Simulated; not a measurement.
Ta(NSiMe3)Cl3 (C₃H₉Cl₃NSiTa). Total charge 0; singlet. Geometry PBE0-D4/def2-SVP, basis def2-TZVP.

| run | HOMO (eV) | LUMO (eV) |
| --- | --- | --- |
| A | -6.95 | -3.20 |
| B | -6.64 | -2.83 |
| C | -8.07 | -2.20 |
| D | -6.79 | -2.96 |
| E | -7.09 | -2.88 |

In the def2 sets Ta takes a core potential; there is no spin–orbit coupling.

The runs used BLYP, LDA (SPW92), PBE, PBE0, r2SCAN. Estimate which is which.

A LDA (SPW92) (0 % exact exchange); B BLYP (0 % exact exchange); C PBE0 (25 % exact exchange); D PBE (0 % exact exchange); E r2SCAN (0 % exact exchange). Exact exchange lowers occupied and raises empty levels; among semilocal functionals meta-GGAs tend to open the gap a little, and such runs are hard to tell apart. The gap grows from 3.74 eV (LDA (SPW92)) to 5.86 eV (PBE0).

Timing: 5 timed runs behind this (inputs of 18 atoms) took 2.6 to 12 s of wall time each (median 5.5 s), on 4 threads of Intel Xeon 6975P-C. Among them: PBE0-D4/def2-TZVP single point, 12 s. The hosts were shared with other jobs. The program was a development build.
